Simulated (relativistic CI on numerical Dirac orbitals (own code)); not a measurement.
## Inner-shell lines of Tc11+

Computed by Dirac-Coulomb-Breit CI, orbitals from a KLI potential per configuration, model QED (radiative potential, 1s self-energy scaled to tabulated hydrogen-like ionisation energies), valence Slater integrals scaled by 0.9 (own radial code, finite nucleus).

CI space (outside the closed core [Ne] 3s2 3d10): 3p⁶4s²4p², 3p⁵4s²4p²4d, 3p⁵4s²4p²5s, 3p⁵4s²4p²5d, 3p⁵4s4p³5s, 3p⁶4s4p³. Levels of other configurations are missing.

The table holds the strongest lines. The upper levels have an inner-shell vacancy. Auger decay, open to those above the ionisation limit, is not computed, and radiative decays to configurations outside the model are missing too. Absolute energies can be off by a few tenths of a per cent, so close lines can change order. LS names give the leading component, which can be well under half, for lower levels too. Brackets number the levels in order of energy.

```csv
E (eV),Upper,Lower,A (s⁻¹),gA (s⁻¹)
467.68,3p⁵4s²4p²4d ¹F°3 [73],3p⁶4s²4p² ¹D2 [4],4.67e+11,3.27e+12
467.85,3p⁵4s²4p²4d ³D°2 [45],3p⁶4s²4p² ³P1 [2],9.83e+11,4.92e+12
468.08,3p⁵4s²4p²4d ³S°1 [47],3p⁶4s²4p² ³P1 [2],4.76e+11,1.43e+12
468.18,3p⁵4s²4p²4d ³D°1 [28],3p⁶4s²4p² ³P0 [1],6.50e+11,1.95e+12
468.44,3p⁵4s²4p²4d ³F°2 [53],3p⁶4s²4p² ³P2 [3],7.82e+11,3.91e+12
468.49,3p⁵4s²4p²4d ³D°3 [54],3p⁶4s²4p² ³P2 [3],8.82e+11,6.17e+12
468.54,3p⁵4s²4p²4d ³D°2 [76],3p⁶4s²4p² ¹D2 [4],5.25e+11,2.63e+12
468.97,3p⁵4s²4p²4d ³G°3 [79],3p⁶4s²4p² ¹D2 [4],3.52e+11,2.47e+12
469.45,3p⁵4s²4p²4d ¹P°1 [97],3p⁶4s²4p² ¹S0 [5],6.17e+11,1.85e+12
469.46,3p⁵4s²4p²4d ¹F°3 [82],3p⁶4s²4p² ¹D2 [4],3.08e+11,2.16e+12
470.96,3p⁵4s²4p²4d ³S°1 [65],3p⁶4s²4p² ³P2 [3],7.96e+11,2.39e+12
472.12,3p⁵4s²4p²4d ³P°2 [89],3p⁶4s²4p² ¹D2 [4],2.59e+11,1.30e+12
472.64,3p⁵4s²4p²4d ³P°1 [92],3p⁶4s²4p² ¹D2 [4],5.72e+11,1.72e+12
474.67,3p⁵4s²4p²4d ³D°1 [101],3p⁶4s²4p² ¹D2 [4],3.77e+11,1.13e+12
478.50,3p⁵4s²4p²4d ³P°2 [113],3p⁶4s²4p² ¹D2 [4],2.54e+11,1.27e+12
481.40,3p⁵4s²4p²4d ³D°3 [110],3p⁶4s²4p² ³P2 [3],2.04e+11,1.43e+12
482.12,3p⁵4s²4p²4d ³D°2 [108],3p⁶4s²4p² ³P1 [2],2.47e+11,1.24e+12
487.53,3p⁵4s²4p²4d ³D°2 [132],3p⁶4s²4p² ³P2 [3],3.14e+11,1.57e+12
487.73,3p⁵4s²4p²4d ³G°3 [145],3p⁶4s²4p² ¹D2 [4],1.80e+11,1.26e+12
487.75,3p⁵4s²4p²4d ³D°3 [135],3p⁶4s²4p² ³P2 [3],2.91e+11,2.04e+12
489.82,3p⁵4s²4p²4d ³F°3 [153],3p⁶4s²4p² ¹D2 [4],1.45e+11,1.02e+12
491.48,3p⁵4s²4p²4d ⁵P°1 [144],3p⁶4s²4p² ³P2 [3],4.90e+11,1.47e+12
551.65,3p⁵4s²4p²5d ³D°1 [232],3p⁶4s²4p² ³P0 [1],7.01e+11,2.10e+12
551.79,3p⁵4s²4p²5d ³D°2 [256],3p⁶4s²4p² ³P1 [2],3.38e+11,1.69e+12
552.07,3p⁵4s²4p²5d ³S°1 [259],3p⁶4s²4p² ³P1 [2],4.17e+11,1.25e+12
552.22,3p⁵4s²4p²5d ³D°3 [286],3p⁶4s²4p² ³P2 [3],3.29e+11,2.30e+12
552.24,3p⁵4s²4p²5d ³P°1 [287],3p⁶4s²4p² ³P2 [3],5.33e+11,1.60e+12
552.29,3p⁵4s²4p²5d ³P°2 [290],3p⁶4s²4p² ³P2 [3],4.25e+11,2.12e+12
552.46,3p⁵4s²4p²5d ³P°2 [329],3p⁶4s²4p² ¹D2 [4],4.91e+11,2.46e+12
552.67,3p⁵4s²4p²5d ¹F°3 [330],3p⁶4s²4p² ¹D2 [4],3.53e+11,2.47e+12
553.34,3p⁵4s²4p²5d ¹P°1 [337],3p⁶4s²4p² ¹D2 [4],5.58e+11,1.67e+12
553.35,3p⁵4s²4p²5d ³D°1 [364],3p⁶4s²4p² ¹S0 [5],3.61e+11,1.08e+12
572.28,3p⁵4s²4p²5d ³D°2 [415],3p⁶4s²4p² ³P2 [3],2.04e+11,1.02e+12
573.21,3p⁵4s²4p²5d ³D°1 [465],3p⁶4s²4p² ¹S0 [5],3.41e+11,1.02e+12
573.63,3p⁵4s²4p²5d ¹F°3 [454],3p⁶4s²4p² ¹D2 [4],1.89e+11,1.33e+12
```

The run behind this needed 0.93 s of wall time on one thread (processor not recorded).
